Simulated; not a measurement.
C3H9MgNO, SMILES `CC(C)[O][Mg][NH2]`. Charge 0, multiplicity 1.

```tsv
atom	x (Å)	y (Å)	z (Å)
C1	-1.2311	-1.4946	0.5520
C2	0.2048	-1.0081	0.4276
C3	0.8904	-1.6250	-0.7821
O4	0.2486	0.3710	0.3635
Mg5	0.2087	2.1192	0.1214
N6	0.1821	3.9854	-0.1102
H7	-1.2786	-2.5824	0.6527
H8	-1.8024	-1.2064	-0.3361
H9	-1.7085	-1.0471	1.4268
H10	0.7494	-1.3436	1.3270
H11	0.3631	-1.3391	-1.6976
H12	0.9053	-2.7167	-0.7210
H13	1.9211	-1.2705	-0.8554
H14	0.8154	4.6497	0.3080
H15	-0.4684	4.5084	-0.6765
```

Question: What are the harmonic wavenumbers in cm⁻¹ at PBE0-D4/def2-TZVP (finite differences of forces, unscaled)? (An estimate is asked.)

Answer: the program gave: 13, 34, 46, 137, 145, 237, 271, 275, 323, 433, 438, 536, 540, 768, 875, 913, 931, 1065, 1153, 1178, 1273, 1359, 1370, 1383, 1395, 1470, 1473, 1481, 1496, 1559, 2946, 3033, 3038, 3107, 3115, 3121, 3124, 3589, 3669.

Wall-clock times of runs on this molecule (15 atoms): PBE0-D4/def2-TZVP relaxation, 48 s; PBE0-D4/def2-TZVP vibrational analysis, 4.5 min. They ran on 4 threads of Intel Xeon Platinum 8488C. The hosts were shared with other jobs. The program was a development build.
